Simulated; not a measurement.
The same ligand exchange along the group B, Al, Ga, In.

Program: an electronic-structure code. Geometries: PBE0-D4/def2-TZVP. ΔE: electronic, gas phase. CBS: MP2 limit from def2 TZ/QZ plus the TZ coupled-cluster correction, frozen cores. This one scheme is used for every species. DFT in def2-TZVPP. Elements past krypton have def2 core potentials. For As, Ga, In, Se outer-core shells are correlated without core-valence functions, which leaves a few kJ/mol of doubt a bond. Scalar relativity is left out up to krypton. One conformer a species, not always the lowest.

| reaction | r2SCAN-D4 (eV) | MP2/CBS(def2) (eV) | revPBE-D4 (eV) | CCSD(T)/CBS(def2) (eV) |
| --- | --- | --- | --- | --- |
| `C[Se]BF` + `[AsH3]` → `C[Se][AsH2]` + `BF` | 0.52 | 0.42 | 0.46 | 0.46 |
| `C[Se][AlH][F]` + `[AsH3]` → `C[Se][AsH2]` + `[F][AlH2]` | 0.91 | 0.87 | 0.80 | 0.89 |
| `C[Se][GaH][F]` + `[AsH3]` → `C[Se][AsH2]` + `[F][GaH2]` | 0.80 | 0.79 | 0.70 | 0.81 |
| `C[Se][InH][F]` + `[AsH3]` → `C[Se][AsH2]` + `[F][InH2]` | 0.81 | 0.87 | 0.70 | 0.86 |

Largest T1 diagnostic: 0.016, for `[F][InH2]`.

Wall times of runs on species here (4 to 8 atoms): revPBE-D4/def2-TZVPP single point (10 runs), 0.25 to 2.1 s each; PBE0-D4/def2-TZVP vibrational analysis (10 runs), 2.1 s to 2.2 min each. They ran on 2 to 4 threads of various Arm Neoverse and Intel Xeon processors (where recorded). Some hosts were shared, and the program was a development build.
